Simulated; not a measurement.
Two isomers of CH8N2Si2: A = `N[SiH]1NC[SiH2]1`, B = `C=N[SiH](N)[SiH3]`.

Program: an electronic-structure code. Geometries: PBE0-D4/def2-TZVP. ΔE: electronic, gas phase. CBS: MP2 limit from def2 TZ/QZ plus the TZ coupled-cluster correction, frozen cores. Functionals use def2-TZVPP. B3LYP here is the variant with VWN-RPA as its local correlation; programs differ in this. Each species was taken in one conformer, which may not be the lowest.

Which isomer does CCSD(T)/CBS put lower? Give the gap. (Estimate.)

The calculation gave: A, by 46.0 kJ/mol.

Give E(B) − E(A) in kJ/mol with PBE-D4, B3LYP-D4, r2SCAN-D4, B3LYP, MP2/def2-TZVPP, CCSD/def2-TZVPP, ωB97M-V. (Estimate.)

Computed: PBE-D4 52.1, B3LYP-D4 33.2, r2SCAN-D4 48.6, B3LYP 30.4, MP2/def2-TZVPP 50.7, CCSD/def2-TZVPP 38.8, ωB97M-V 50.1. None reverses the order clearly.

Largest T1 diagnostic: 0.013.

From PBE to PBE0 (25 % exact exchange), in def2-TZVPP and without D4, E(B) − E(A) moves by +8.4 kJ/mol. In def2-TZVPP, CCSD(T) changes the Hartree–Fock value by +26.7 kJ/mol (the triples alone add +0.4 kJ/mol) and MP2 changes it by +38.2 kJ/mol.

Wall-clock times of runs on species here (13 atoms): PBE-D4/def2-TZVPP single point (2 runs), 2.7 to 3.2 s each; CCSD(T)/def2-TZVPP single point (2 runs), 3.1 to 4.3 min each. They ran on 4 threads of Arm Neoverse V1 or Arm Neoverse V2. The hosts were shared, and the program was a development build.
